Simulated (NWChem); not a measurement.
System: C₃H₄O₃; SMILES O1C(OC1)C=O

Input file for NWChem:

```
start job
memory heap 200 mb stack 900 mb global 1100 mb
geometry units angstroms noautosym nocenter noautoz
  O     -0.000770    -2.412149    -0.072554
  C      0.001118    -1.305446     0.384461
  C      0.000472    -0.044241    -0.471165
  O     -1.023791     0.849969    -0.092679
  C     -0.000432     1.758422     0.260183
  O      1.023809     0.851186    -0.093237
  H      0.003257    -1.099570     1.486022
  H      0.000302    -0.314848    -1.545744
  H     -0.001153     2.676895    -0.359078
  H     -0.000286     2.025319     1.334501
end
basis spherical
  O library def2-svp
  C library def2-svp
  H library def2-svp
end
dft
  xc m06-2x
  iterations 150
end
cosmo
  do_cosmo_smd true
  solvent toluene
end
task dft energy
```

Coordinates come from a PBE0/def2-SVP optimisation. Solvent: toluene.

Level: M06-2X/def2-SVP with SMD (1 M gas to 1 M solution), gas-phase geometry.

Task: What results follow from this input? (M06-2X/def2-SVP, SMD on the gas-phase geometry.) Quantities: solvation free energy (kcal/mol); cavity-dispersion-structure term (kcal/mol); dipole in solution (D).

Result: 
```
Quantity                                     Result
-------------------------------------------  ------
solvation free energy (kcal/mol)               -4.5
cavity-dispersion-structure term (kcal/mol)    -1.6
dipole in solution (D)                         2.81
```
